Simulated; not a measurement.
Someone proposes this structure and relaxes it. WO(OH)4, start shape: square pyramidal.

```xyz
10

W     -0.0366     0.0366     0.2139
O     -0.0366     0.0366     2.3336
O      2.2672     0.0366    -0.2758
H      2.8510     0.0366     0.4989
O     -0.0366     2.3403    -0.2758
H     -0.0366     2.5585    -1.2210
O     -2.3403     0.0366    -0.2758
H     -2.5585     0.0366    -1.2210
O     -0.0366    -2.2672    -0.2758
H     -0.0366    -2.8510     0.4989
```
Charge 0, spin multiplicity 1.

The numbers are results of PBE0/def2-TZVP with def2 ECPs, restricted as run, not measurements.

After 21 energy evaluations the energy has fallen by 980.8 kJ/mol and the intended bonds are there, in a shape that is square pyramidal. The end point (Cs): first-order saddle, 140i cm⁻¹. The lowest imaginary mode moves mainly H8, H6, H4, H10. The symmetry of the start probably held the run here.
Displaced along the imaginary mode, the structure relaxes by a further 21.63 kJ/mol and now the bonds are those of the previous point, in a shape that is square pyramidal (now against before: another conformation, H–O–W–O torsions 0/5/16/48/52/55° against 4/38/60°). The end point (C1): minimum.

Final distances W1–O2 1.691 Å, W1–O3 1.931 Å, W1–O5 1.887 Å, W1–O7 1.895 Å, W1–O9 1.924 Å; angles at W1 79, 81, 90, 92, 102, 106, 108, 109, 145, 149°.

Spin–orbit coupling is left out, which matters for heavy atoms. Bonds are judged by distance (1.2 times the sum of covalent radii, 1.32 for bridging hydrogen, 1.5 where pieces are held stiffly; atoms across a flat four-ring of two O, N, S or halogen bridges, and doubly bridged s-block atoms, are not joined).
